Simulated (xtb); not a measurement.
platinum atom (Pt), triplet (GFN-xTB shapes and energies of metal compounds can be far from the true ones). Base run: GFN2-xTB (xtb 6.7.1).

Geometry (Å):
```xyz
1

Pt     0.0000     0.0000     0.0000
```
Charge 0, spin multiplicity 3.
All else is at xtb's defaults.
Base energy -4.36731 Eh.

The base run was repeated with changes; each row names its change, and settings that it needs were set with it.

```
change                         ΔE vs base (kcal/mol)  SCF cycles        outcome
-----------------------------  ---------------------  ----------  -------------
base                                           0.000          45      converged
charge = 0; multiplicity = 5                   185.9           3      converged
charge = 0; multiplicity = 7                       -           -  not converged
charge = 1; multiplicity = 4                   324.8          41      converged
charge = 1; multiplicity = 2                   300.9          21      converged
charge = -1; multiplicity = 2                 -125.3          46      converged
charge = 0; multiplicity = 1                  -44.02          48      converged
charge = 2; multiplicity = 3                       -           -  not converged
```

All states are at the same geometry, so the differences are vertical. In GFN-xTB differences between charges lack an empirical shift and aren't ionisation energies, and spin states lack spin polarisation.
